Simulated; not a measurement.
Minus the highest occupied eigenvalue as an estimate of the ionisation energy, Hs to Hs17+. The LB94 potential has the -1/r tail that LDA and GGA lack but no energy functional. Calculated with a radial shooting solver on a logarithmic mesh with Libxc functionals: scalar-relativistic Kohn-Sham, LB94 model potential, spin-polarised, spherical densities, finite nucleus; open shells are filled with parallel spins first (spin-orbit coupling, left out, can overturn this in heavy ions); Fermi nuclear charge, rms radius 5.97 fm (estimated from 0.836 A^(1/3) + 0.57 fm).

| species | configuration | HOMO | -e(HOMO) (eV) | <r> (bohr) | IE, NIST (eV) | kind |
|---|---|---|---|---|---|---|
| Hs | [Rn] 5f14 6d6 7s2 | 6d down | 9.766 | 1.99 | 7.6 | semi-emp. |
| Hs+ | [Rn] 5f14 6d5 7s2 | 7s down | 20.019 | 2.54 | 18.2 | semi-emp. |
| Hs2+ | [Rn] 5f14 6d5 7s1 | 6d up | 30.093 | 1.87 | 29.3 | semi-emp. |
| Hs3+ | [Rn] 5f14 6d4 7s1 | 7s up | 40.961 | 2.33 | 37.7 | semi-emp. |
| Hs4+ | [Rn] 5f14 6d4 | 6d up | 52.706 | 1.75 | 51.2 | semi-emp. |
| Hs5+ | [Rn] 5f14 6d3 | 6d up | 65.684 | 1.69 | 64.0 | semi-emp. |
| Hs6+ | [Rn] 5f14 6d2 | 6d up | 79.349 | 1.63 | 78.1 | semi-emp. |
| Hs7+ | [Rn] 5f14 6d1 | 6d up | 93.693 | 1.59 | 91.7 | semi-emp. |
| Hs8+ | [Rn] 5f14 | 5f | 159.19 | 0.787 | 160 | theory |
| Hs9+ | [Rn] 5f13 | 6p down | 179.71 | 1.20 | 174 | theory |
| Hs10+ | [Rn] 5f12 | 6p down | 200.28 | 1.18 | 206 | theory |
| Hs11+ | [Rn] 5f11 | 6p down | 221.37 | 1.16 | 227 | theory |
| Hs12+ | [Rn] 5f10 | 6p down | 242.95 | 1.14 | 258 | theory |
| Hs13+ | [Rn] 5f9 | 6p down | 265.01 | 1.12 | 285 | theory |
| Hs14+ | [Rn] 5f8 | 6p down | 287.52 | 1.10 | 314 | theory |
| Hs15+ | [Rn] 5f7 | 6p down | 310.47 | 1.08 | 351 | theory |
| Hs16+ | [Rn] 5f6 | 6p down | 334.58 | 1.07 | 371 | theory |
| Hs17+ | [Rn] 5f5 | 6p down | 359.15 | 1.05 | 409 | theory |

Reference values: NIST Atomic Spectra Database (exp. = measured, semi-emp. = semi-empirical, theory = theoretical value adopted there). Open shells are spherical and high-spin; term and fine-structure splittings are not resolved. Spin-orbit splitting is averaged out at the scalar-relativistic level.

Run times: 18 timed runs behind this needed 0.24 to 2.6 s of wall time each (median 0.26 s), on one thread (processor not recorded).
